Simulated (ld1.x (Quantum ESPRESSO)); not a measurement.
Building the TM potential for Ba (PBE, scalar-relativistic).

* Element: Ba (Z = 56)
* Generator: ld1.x (Quantum ESPRESSO) 7.5
* Type: norm-conserving Troullier–Martins (Kleinman–Bylander form)
* Functional: PBE
* Relativity: scalar-relativistic
* Frozen core: [Kr] 4d10
* Valence charge: 10
* Reference configuration: 5s2 5p6 5d0 6s1.5 6p0 (charge +0.5)
* Partial waves: 5s (bound): rc 0.60 bohr; 5p (bound): rc 3.00 bohr; 4f channel at 0.15 Ry: rc 2.95 bohr; 5d (bound, empty): rc 2.70 bohr
* Local potential: the d channel
* Core correction: Bessel-smoothed model core inside 0.30 bohr

Occupied shells without a wave of their own: 6s. They enter only through the test configuration that unscreens the potential, and ld1.x also counts them in the model core charge.

All-electron outer shells of the reference configuration (PBE, scalar-relativistic, ld1.x):

```
shell  level (eV)  outermost node (bohr)  outermost maximum (bohr)
   4d      -92.40                   0.32                      0.70
   5s      -36.37                   0.80                      1.47
   5p      -21.42                   0.86                      1.67
   6s       -5.34                   1.96                      4.00
   5d       -4.43                   1.00                      2.43
   6p       -3.05                   2.34                      5.08
```

Question: Does the generator finish with these settings?

Answer: No. ld1.x (Quantum ESPRESSO) 7.5 stopped with "run_pseudo: Errors in PS-KS equation": the pseudo-atom solver did not find the valence states with the expected number of nodes, which is the usual sign of a ghost state. The 5s radius of 0.60 bohr lies inside the outermost node of the all-electron wave at 0.80 bohr. Before that it printed "Warning: n=1, l=0 expected 0 nodes, found 1".

The run behind this lasted 0.48 s of wall time on one thread (processor not recorded).
